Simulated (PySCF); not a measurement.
Wall times of GIAO shielding runs at PBE0/pcSseg-1 with PySCF (density fitting, gas phase, population analyses included), each on 1 thread of an Arm Neoverse N1, shared host:

```json
{"SMILES": "CCO[SiH2]F", "atoms": "12", "basis functions": "127", "SCF cycles": "13", "wall time (s)": "18"}
{"SMILES": "N#C[SiH2][SiH2]C#N", "atoms": "10", "basis functions": "136", "SCF cycles": "13", "wall time (s)": "19"}
{"SMILES": "C=C1C=C/C1=C\\CO", "atoms": "16", "basis functions": "176", "SCF cycles": "14", "wall time (s)": "47"}
{"SMILES": "CN(C)C(=S)C(F)F", "atoms": "15", "basis functions": "178", "SCF cycles": "14", "wall time (s)": "46"}
{"SMILES": "C=NC(=C)O[SiH2]C1CCC1", "atoms": "23", "basis functions": "242", "SCF cycles": "14", "wall time (s)": "130"}
{"SMILES": "CC#C/C(=C\\[SiH2]OC)[SiH2]Cl", "atoms": "21", "basis functions": "246", "SCF cycles": "14", "wall time (s)": "100"}
```

**Question.** How does the time grow with the number of basis functions N?

**Answer.** A log–log fit gives t ∝ N^2.9 over this range; fixed costs weigh on the small cases, and a shared host adds scatter.

**Question.** Estimate size and time for `C1=CCN(C2CCC2)C1`, `C#CC(=O)C(C)(C)[SiH3]`, `CB(C)NC(C)=O`, `C=C/C=C/C=C\O[SiH3]`.

**Answer.** C1=CCN(C2CCC2)C1: 218 functions, 66 s measured (the fit gives 83 s); C#CC(=O)C(C)(C)[SiH3]: 193 functions, 60 s measured (the fit gives 58 s); CB(C)NC(C)=O: 169 functions, 36 s measured (the fit gives 39 s); C=C/C=C/C=C\O[SiH3]: 193 functions, 62 s measured (the fit gives 58 s).
